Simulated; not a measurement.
Reaction (formal exchange of groups at the Si–Cl bond): `[AlH2][SiH2][SiH2]Cl` + `CBC(O)(F)F` → `CB[SiH2][SiH2][AlH2]` + `OC(F)(F)Cl`

Gas-phase electronic energies from the program, PBE0-D4/def2-TZVP geometries. CCSD(T)/CBS is the MP2 limit (def2-TZVPP, def2-QZVPP) plus CCSD(T) − MP2 in def2-TZVPP, frozen cores. DFT in def2-TZVPP. One conformer a species, not always the lowest. Close contacts that the SMILES don't draw, and that count in the energies: Cl···Al 2.53 Å in `[AlH2][SiH2][SiH2]Cl`.

```tsv
level	ΔE (kJ/mol)	difference from CCSD(T)/CBS
r2SCAN-D4	175.6	-6.1
PBE0-D4	171.1	-10.6
ωB97M-V	184.8	3.1
r2SCAN	176.7	-5.0
MP2/def2-TZVPP	184.9	3.2
CCSD/def2-TZVPP	180.9	-0.8
HF/def2-QZVPP	195.0	13.3
MP2/def2-QZVPP	187.4	5.7
SCS-MP2/def2-QZVPP	188.5	6.8
CCSD/CBS(def2)	184.9	3.2
CCSD(T)/CBS	181.7	0
```

Largest T1 diagnostic among the species: 0.014.

From PBE to PBE0 (25 % exact exchange), in def2-TZVPP and without D4, ΔE moves by +3.8 kJ/mol. The D4 term adds −4.8 kJ/mol with B3LYP and −2.9 kJ/mol with PBE0; it sums over pairs of atoms, weighted by their polarisabilities, and B3LYP, whose exchange is more repulsive, gets the larger term.

B3LYP here is the variant with VWN-RPA as its local correlation; programs differ in this.

CCSD(T)/CBS has its own doubt, a few kJ/mol and more with outer-core shells, so smaller differences from it don't rank the levels.

Wall-clock times of runs on species here (6 to 15 atoms): PBE0-D4/def2-TZVPP single point (4 runs), 2.9 to 6 s each; B97M-V/def2-TZVPP single point (3 runs), 9.5 to 16 s each; PBE0-D4/def2-TZVP relaxation (4 runs), 28 s to 1.9 min each; CCSD(T)/def2-TZVPP single point (4 runs), 87 s to 20 min each. They ran on 2 to 4 threads of Arm Neoverse V1 or Arm Neoverse V2. The hosts were shared, so the times are rough. The program was a development build.
